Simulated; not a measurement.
Reactions of `BBC[SiH3]`.

Program: an electronic-structure code. Geometries: PBE0-D4/def2-TZVP. ΔE: electronic, gas phase. CBS: MP2 limit from def2 TZ/QZ plus the TZ coupled-cluster correction, frozen cores. This one scheme is used for every species, atoms too. No spin–orbit coupling; open shells (•) take unrestricted orbitals. Spin–orbit coupling would lower the free atoms: a little for B, C, Si. One conformer a species, not always the lowest. Close contacts that the SMILES don't draw, and that count in the energies: Cl···Al 2.53 Å in `[AlH2][SiH2][SiH2]Cl`.

| reaction | HF/CBS(def2) (kJ/mol) | CCSD(T)/CBS(def2) (kJ/mol) |
| --- | --- | --- |
| `BBC[SiH3]` + `O[SiH](F)[SiH3]` → `B[SiH](O)[SiH3]` + `FBC[SiH3]` | 20 | 15 |
| `BBC[SiH3]` → `BB[SiH2]C` | 28 | 22 |
| `BBC[SiH3]` + `CCl` → `BBCCCl` + SiH₄ | 42 | 48 |
| `BBC[SiH3]` + `FC([SiH3])S` → `BSC(F)[SiH3]` + `BC[SiH3]` | -99 | -104 |
| `BBC[SiH3]` + `[AlH2][SiH2][SiH2]Cl` → `[AlH2][SiH2]BC[SiH3]` + `B[SiH2]Cl` | 32 | 49 |
| `BBC[SiH3]` + NH₃ → `BBN` + `C[SiH3]` | -120 | -108 |
| `BBC[SiH3]` + CH₃OH → `BBCOC` + SiH₄ | 80 | 98 |
| `BBC[SiH3]` + `NCF` → `FCN[SiH3]` + `BBC` | -41 | -27 |
| `BBC[SiH3]` → 2 B• + C• + 8 H• + Si• | 3210 | 4047 |
| `BBC[SiH3]` → `BBC` + `[SiH2]` | 224 | 249 |

Largest T1 diagnostic: 0.014, for `[AlH2][SiH2]BC[SiH3]`.

Wall-clock times of runs on species here (3 to 15 atoms): PBE0-D4/def2-TZVP relaxation (23 runs), 1.3 s to 7.6 min each; PBE0-D4/def2-TZVP vibrational analysis (20 runs), 0.9 s to 5 min each. They ran on 2 to 4 threads of various AMD EPYC and Arm Neoverse processors (where recorded). Some hosts were shared with other jobs. The program was a development build.
